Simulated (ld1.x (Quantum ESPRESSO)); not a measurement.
# copper: ultrasoft pseudisation with PBE, fully relativistic reference atom.

```json
{"Element": "Cu", "Generator": "ld1.x (Quantum ESPRESSO) 7.5", "Type": "ultrasoft", "Functional": "PBE", "Relativity": "fully relativistic", "Frozen core": "[Ar]", "Valence charge": "11", "Reference configuration": "3d10 4s1 4p0", "Partial waves": "4s (bound): rcut 1.55, rcutus 2.10 bohr; 4s channel at 4.85 Ry: rcut 1.55, rcutus 2.10 bohr; 4p (bound, empty): rcut 3.25, rcutus 4.35 bohr; 4p channel at 0.4 Ry: rcut 3.25, rcutus 4.35 bohr; 3d (bound): rcut 1.10, rcutus 1.50 bohr; 3d channel at 4.15 Ry: rcut 1.10, rcutus 1.50 bohr", "Local potential": "all-electron potential smoothed inside 2.70 bohr (lloc = -1)", "Core correction": "none", "Augmentation charge": "built from norm-conserving waves at rcut, not smoothed further"}
```

Open shells are filled in proportion to 2j + 1 (rel_dist='average').

All-electron outer shells of the reference configuration (PBE, scalar-relativistic, ld1.x):

```tsv
shell	level (eV)	outermost node (bohr)	outermost maximum (bohr)
3s	-114.70	0.29	0.61
3p	-72.14	0.26	0.62
3d	-5.04	–	0.60
4s	-4.61	0.89	2.27
4p	-0.70	0.97	3.65
```

(1) Is a potential produced?

## Answers

(1) No. ld1.x (Quantum ESPRESSO) 7.5 stopped with "run_pseudo: Errors in PS-KS equation": the pseudo-atom solver did not find the valence states with the expected number of nodes, which is the usual sign of a ghost state. Before that it printed "Warning: n=3, l=2 expected 0 nodes, found 1".

The run behind this lasted 2.1 s of wall time on one thread (processor not recorded).
